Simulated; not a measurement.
Caution: the highest occupied level lies above zero, a sign of self-interaction error and of too few diffuse functions. This triplet lies within 0.05 eV of the relaxed singlet at the level composite: frozen-core CCSD(T) with HF/aug-cc-pVQZ and the correlation energy extrapolated as X^-3 from aug-cc-pVTZ and aug-cc-pVQZ, plus CCSDT(Q) minus CCSD(T) in aug-cc-pVDZ.

A geometry relaxed with PBE0-D3(BJ)/def2-TZVPD run with an electronic-structure code, charge -1, multiplicity 3:

```xyz
3

B     -0.0012     0.3474     0.0000
H     -1.0905    -0.1775     0.0000
H      1.0917    -0.1700     0.0000
```

Question: Write the SMILES of this molecule.

Answer: `[BH2-]`
